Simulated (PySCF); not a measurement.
[Pr(MeCN)]3+ at several levels of theory

Computed with PySCF 2.14.0 (density fitting, no spin-orbit coupling) at the geometry relaxed with PBE0:

```xyz
7
[Pr(MeCN)]3+ (singlet in the valence; each metal's 4f electrons, 2 of them, lie in its core potential, out of spins and levels)
Pr    0.0000    0.0000   -0.5660
N     0.0000    0.0000    1.6658
C     0.0000    0.0000    2.8523
C    -0.0001    0.0000    4.2548
H    -1.0486    0.0000    4.6348
H     0.5242   -0.9080    4.6348
H     0.5242    0.9080    4.6348
```

| level | basis | state | HOMO (eV) | gap (eV) | charge on Pr1 (e) | population of f-type functions on Pr1 (polarisation alone where 4f lies in the core) | dipole about the centre of mass (D) | largest force component (eV/Å) |
| --- | --- | --- | --- | --- | --- | --- | --- | --- |
| PBE0 | Pr lcecp-1-SVP with ECP48, N def2-SVP, C def2-SVP, H def2-SVP | singlet | -23.89 | 5.58 | 2.40 | 0.03 | 4.25 | 0.01 |
| PBE0 | Pr lcecp-1-TZVP with ECP48, N def2-TZVP, C def2-TZVP, H def2-TZVP | singlet | -23.85 | 5.61 | 2.48 | 0.03 | 4.33 | 0.75 |

In the lcecp rows the 4f levels are missing from HOMO and gap, and the state counts the valence alone.

Charges are Mulliken's, which hang on the basis. The relaxation used the grid (50, 194), these runs (75, 302) or, all-electron (x2c bases, spin-free X2C Hamiltonian), (99, 590).

(1) A further run in the first row's basis gives HOMO (eV) -22.79, gap (eV) 3.64, charge on Pr1 (e) 2.32, population of f-type functions on Pr1 (polarisation alone where 4f lies in the core) 0.03, dipole about the centre of mass (D) 5.09, largest force component (eV/Å) 1.56. Which level was it?
A. BP86
B. CAM-B3LYP

An lcecp potential fixes the number of 4f electrons, so in runs with it no electron can move into or out of that shell.

## Answers

(1) A. The others give HOMO -25.12 eV (CAM-B3LYP).

Cost: 4 timed runs behind this (inputs of 7 atoms) took 3.8 to 9.4 s of wall time each, on 2 threads of Arm Neoverse V2. The hosts were shared, so the times are rough.
